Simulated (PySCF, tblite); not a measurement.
Isomers of C5H12Si. Computed with GFN2-xTB (tblite): harmonic, unscaled wavenumbers at the GFN2-xTB geometry, gas phase. Against measured fundamentals such values can be off by several per cent, at times by over 20. Modes of hydrogen on silicon can be 10 to 20 % off. One conformer each.

Electronic energies: PBE0-D3(BJ)/def2-SVP at its own geometries (PySCF, gas phase).

| SMILES | electronic energy, lowest = 0 (kJ/mol) |
| --- | --- |
| C[C@H]1C[Si@H](C)C1 | 0.0 |
| C[C@H]1C[C@H]([SiH3])C1 | 70.3 |
| CCC[C@@H]1C[SiH2]1 | 100.5 |
| C=CC[SiH2]CC | 48.8 |
| C[C@H]1C[C@@H]([SiH3])C1 | 69.5 |

Q: How do GFN2-xTB zero-point energies change the relative energies?

A: 
| SMILES | ZPE (kJ/mol) | of it from modes above 1550 cm⁻¹ | electronic (kJ/mol) | with ZPE, lowest = 0 (kJ/mol) | lowest mode (cm⁻¹) | rings |
| --- | --- | --- | --- | --- | --- | --- |
| C[C@H]1C[Si@H](C)C1 | 405.7 | 211.6 | 0.0 | 0.0 | 16 | 1 |
| C=CC[SiH2]CC | 394.8 | 217.6 | 48.8 | 37.8 | 35 | 0 |
| C[C@H]1C[C@@H]([SiH3])C1 | 397.2 | 201.6 | 69.5 | 61.0 | 33 | 1 |
| C[C@H]1C[C@H]([SiH3])C1 | 397.2 | 201.5 | 70.3 | 61.7 | 60 | 1 |
| CCC[C@@H]1C[SiH2]1 | 402.0 | 208.2 | 100.5 | 96.8 | 82 | 1 |

The zero-point energies span 10.9 kJ/mol, from `C=CC[SiH2]CC` to `C[C@H]1C[Si@H](C)C1`. The order is unchanged.

Q: And how do the electronic energies of GFN2-xTB itself compare?

A: `C[C@H]1C[Si@H](C)C1` 46.4; `C=CC[SiH2]CC` 83.0; `C[C@H]1C[C@@H]([SiH3])C1` 0.0; `C[C@H]1C[C@H]([SiH3])C1` 0.0; `CCC[C@@H]1C[SiH2]1` 102.9 kJ/mol, lowest = 0. Against the energies above, taken from the same isomer `C[C@H]1C[Si@H](C)C1`, the largest difference is 116.7 kJ/mol. The two levels were optimised apart and needn't hold the same conformer.

Q: What do entropy and thermal enthalpy add at 298.15 K and 1 bar (rigid rotor, harmonic oscillator, one conformer each)?

A: 
| SMILES | point group | symmetry number | S (J/(mol K)) | H − H(0) (kJ/mol) | ZPE + H − H(0) − TS (kJ/mol) |
| --- | --- | --- | --- | --- | --- |
| C=CC[SiH2]CC | C1 | 1 | 394.3 | 26.67 | 303.9 |
| C[C@H]1C[C@@H]([SiH3])C1 | Cs | 1 | 367.6 | 23.60 | 311.2 |
| C[C@H]1C[C@H]([SiH3])C1 | Cs | 1 | 363.2 | 23.54 | 312.4 |
| CCC[C@@H]1C[SiH2]1 | C1 | 1 | 368.2 | 24.31 | 316.6 |

Not tabulated: `C[C@H]1C[Si@H](C)C1` (lowest mode only 16 cm⁻¹).

Wall time of the runs with 18 atoms in the input: PBE0-D3(BJ)/def2-SVP geometry optimisation in PySCF (5 runs), 55 s to 2.8 min each. They ran on one thread of Arm Neoverse V1 or Intel Xeon at 2.5 GHz. The times give a sense of scale. The hosts were shared with other jobs, which can slow a run.
